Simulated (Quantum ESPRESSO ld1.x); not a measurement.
Values are calculated unless marked as measured or tabulated.
Task: The aim is neutral americium in [Rn] 5f7 7s2. This ld1.x (Quantum ESPRESSO 7.5) run was made with `OMP_NUM_THREADS=1 ld1.x < ld1.in > ld1.out`. Can the result be used? Name any fault.

```
 &input
    zed=95.0,
    iswitch=1,
    rel=1,
    lsd=1,
    dft='PW',
    config='[Rn] 5f7 7s2',
    verbosity='high',
    isic=1,
    latt=1,
    prefix='ld1',
    max_out_wfc=37,
    file_charge='ld1.rho',
 /
```

Output (excerpt):

```
     Program LD1 v.7.5 starts

 %%%%%%%%%%%%%%%%%%%%%%%%%%%%%%%%%%%%%%%%%%%%%%%%%%%%%%%%%%%%%%%%%%%%%%%%%%%%%%
     Error in routine ld1_readin (1):
     isic and latter correction not allowed
 %%%%%%%%%%%%%%%%%%%%%%%%%%%%%%%%%%%%%%%%%%%%%%%%%%%%%%%%%%%%%%%%%%%%%%%%%%%%%%

     stopping ...
```

Result: No (refused). The line at issue: isic=1 latt=1. The program stops in ld1_readin with "isic and latter correction not allowed": the two corrections exclude each other. The sound input gives -30375.704 hartree.
